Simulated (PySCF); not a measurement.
**How methods differ on the excitation energy of Md²⁺**

Md²⁺ [Rn] 5f13 (2F) → Md²⁺ [Rn] 5f12 6d1 (high-spin determinant), as a difference of total energies. Calculation: PySCF 2.14, in cc-pVDZ-X2C (9s8p6d4f1g, 100 functions); scalar relativity by spin-free X2C-1e. Correlated levels: valence: [Xe] 4f14 5d10 frozen. The calculations carry no spin-orbit coupling.

| method | excitation energy (eV) |
| --- | --- |
| UHF | 4.543 |
| MP2 (valence) | 7.476 |
| SCS-MP2 (valence) | 7.210 |
| CCSD (valence) | 6.517 |
| CCSD(T) (valence) | 6.617 |

**Question.** How much does correlation contribute at CCSD(T) (valence)?

**Answer.** 6.617 − (4.543) = 2.074 eV, measured against UHF.

A first-order spin-orbit estimate (lowest level to lowest level, LS coupling) adds -0.293 eV.

One determinant can mix LS terms or lose the atom's symmetry, so its energy needn't be that of a pure term.
